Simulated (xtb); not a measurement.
H9NSi3, charge -1, doublet, at the geometry of the source list (a state made from the parent by changing its charge; the spin is typed, not shown lowest). Base run: GFN1-xTB in xtb 6.7.1.

Geometry (Å):
```xyz
13

Si     0.2905     1.6501     0.4656
N      0.0274     0.0359    -0.1418
Si    -1.6023    -0.5086    -0.4450
Si     1.3158    -1.1363    -0.0412
H     -0.6715     2.5291    -0.1953
H      0.0998     1.6986     1.9187
H      1.6611     2.0273     0.1276
H     -2.3451     0.6204    -1.0005
H     -1.5256    -1.6070    -1.4055
H     -2.2382    -0.9678     0.7939
H      1.3662    -1.7434     1.2926
H      1.0545    -2.1619    -1.0486
H      2.5675    -0.4364    -0.3205
```
Charge -1, spin multiplicity 2.
All else is at xtb's defaults.
Base energy -13.83314 Eh.

Variants of this job, named by their change:

| change | ΔE vs base (eV) | SCF cycles | outcome |
|---|---|---|---|
| base | 0.00 | 9 | converged |
| charge = 1; multiplicity = 2 | 17.35 | 12 | converged |
| charge = -2; multiplicity = 1 | - | - | not converged |
| charge = -1; multiplicity = 6 | 13.79 | 13 | converged |
| charge = -1; multiplicity = 4 | 6.30 | 12 | converged |
| charge = 0; multiplicity = 1 | 3.26 | 9 | converged |
| charge = 0; multiplicity = 3 | 9.33 | 13 | converged |

All states are at the same geometry, so the differences are vertical. In GFN-xTB differences between charges lack an empirical shift and aren't ionisation energies, and spin states lack spin polarisation.
